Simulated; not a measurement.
Values are calculated unless marked as measured or tabulated.
Polarisability of neutral californium, [Rn] 5f10 7s2, at imaginary frequency. Level of theory: scalar-relativistic Kohn-Sham, LDA (Slater exchange, Perdew-Wang correlation), spin-polarised, spherical densities, finite nucleus; open shells are filled with parallel spins first (spin-orbit coupling, left out, can overturn this in heavy ions); Fermi nuclear charge, rms radius 5.84 fm (estimated from 0.836 A^(1/3) + 0.57 fm) (a radial shooting solver on a logarithmic mesh with Libxc functionals). Response by self-consistent Sternheimer equations with the Hartree and adiabatic LDA kernel, the relativistic mass of each level held fixed and spin-orbit coupling left out.

w (hartree)  alpha1(iw) (bohr^3)
0.00266                    118.3
0.0143                     117.2
0.0360                     111.4
0.0697                     96.22
0.118                      72.65
0.186                      48.70
0.280                      30.74
0.413                      19.33
0.605                      12.44
0.892                      8.114
1.35                       5.135
2.12                       2.979
3.59                       1.478
6.94                      0.5548
17.5                      0.1221

Static values: alpha1 = 118.4 bohr^3 (17.54 angstrom^3; uncoupled 218.9). C6 = 1700, triple-dipole C9 = 141200 atomic units. One-pole (London) frequency 4 C6 / (3 alpha1^2) = 0.162 hartree, against 0.114 for minus the highest occupied eigenvalue. Recommended static value: 122 bohr^3 (Schwerdtfeger and Nagle, 2023 table).

The calculation behind this took 2.1 s of wall time on one thread (processor not recorded).
